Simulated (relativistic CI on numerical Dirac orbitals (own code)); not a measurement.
Calculated at this level of theory: Dirac-Coulomb-Breit CI, separate exchange-only KLI orbitals for each configuration, model QED, unscaled Slater integrals (own radial code, finite nucleus).

The strongest absorption lines from the ground level of an ion, among the configurations computed and to levels below about 4050 eV (vacuum wavelength in nm, gf): 0.33498 (0.49), 0.33515 (0.46), 0.95899 (1.5), 0.96150 (0.39), 1.0058 (0.38), 2.0827 (0.4), 2.1099 (1.1), 2.1380 (0.65).

Which ion is it?
A. Th71+
B. Cm77+
C. No83+
D. Th69+

A. Th71+ has 19 electrons and the ground level 3s2 3p6 3d 2D_3/2; the strongest line goes to 3s2 3p5 3d2 2D°_3/2. The pattern of lines fixes the number of electrons, and along that sequence the line energies rise steadily with the charge (about as its square where n changes within one kind of shell, about linearly where n is kept but much faster in heavy ions where fine structure, which grows about as Z⁴, sets the gap, and irregularly where shells cross), which fixes Z. Configurations outside the model, such as inner-shell arrays, can give stronger lines. At this charge energies of transitions that change n are usually good to better than 1 %, and those within a shell (Δn = 0) to a few per cent.

LS names give the leading component of a level, which can be under half, so a name can repeat, a term be missing and a line seem to break the LS rules.

Cost: the run behind this needed 0.36 s of wall time on one thread of Intel Xeon 6975P-C (Granite Rapids). The host was shared with other jobs, which can slow a run.
